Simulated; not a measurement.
Cost and result up the ladder for Ta(NEt)(OSiH3)3 (C2H14NO3Si3Ta) (24 atoms). The state is a singlet with charge 0. Geometry: r2SCAN-D4/def2-SVP.

```xyz
24

Ta    0.907    0.179   -0.247
N    -0.844   -0.146   -0.298
C    -2.245   -0.408   -0.264
C    -2.774   -0.562    1.160
H    -2.790    0.411   -0.774
H    -2.468   -1.327   -0.842
H    -3.857   -0.764    1.159
H    -2.269   -1.395    1.675
H    -2.594    0.356    1.741
O     1.511   -0.167    1.548
Si    1.243   -0.650    3.124
H     2.451   -0.335    3.938
H     0.988   -2.121    3.165
H     0.064    0.071    3.688
O     1.179    2.027   -0.715
Si    0.674    3.566   -1.115
H     1.710    4.210   -1.974
H     0.492    4.370    0.130
H    -0.619    3.507   -1.860
O     1.767   -0.998   -1.506
Si    1.847   -2.189   -2.671
H     2.766   -3.267   -2.208
H     2.371   -1.603   -3.939
H     0.491   -2.765   -2.916
```

The program on 2 threads of AMD EPYC 7R13 on a shared host and a share (18 GiB) of an NVIDIA H100 80GB HBM3. Times are rough, and most runs start from the orbitals of an earlier one. ωB97M-V/def2-TZVP serves as the yardstick here, not as an exact answer. Differences are given only for rows in sets of like size (and for xTB, whose basis is part of the method), since another set adds its own error. Binding counts from free atoms at the same level (Ta quartet, N quartet, C triplet, H doublet, O triplet, Si triplet; other spins of the atoms weren't run), without zero-point energy or a counterpoise term.

In the def2 sets Ta takes a core potential; there is no spin–orbit coupling. Correlated methods freeze 21 core orbitals; core or outer-core shells of Ta are correlated, in sets that lack core-valence functions. Single mean-field runs in def2-TZVP are fitted with def2-universal-jkfit.

Correlated methods converge slowly with the basis.

```
                            level  functions  wall time  binding energy per atom (eV)  difference from ωB97M-V/def2-TZVP (eV)
                  PBE-D4/def2-SVP        240      3.8 s                          4.05                                       –
                BLYP-D4/def2-TZVP        421      4.2 s                          4.01                                    0.01
            LDA (SPW92)/def2-TZVP        421      4.3 s                          4.52                                    0.53
                 PBE0-D4/def2-SVP        240      4.5 s                          3.96                                       –
                PBE0-D4/def2-TZVP        421      5.5 s                          3.97                                   -0.03
   PBE-D4/def2-TZVP (with forces)        421        7 s                          4.05                                    0.05
r2SCAN-D4/def2-TZVP (with forces)        421      8.5 s                          4.01                                    0.02
                ωB97M-V/def2-TZVP        421      8.5 s                          4.00                                    0.00
                CCSD(T)/def2-TZVP        421       84 s                          3.89                                   -0.11
```
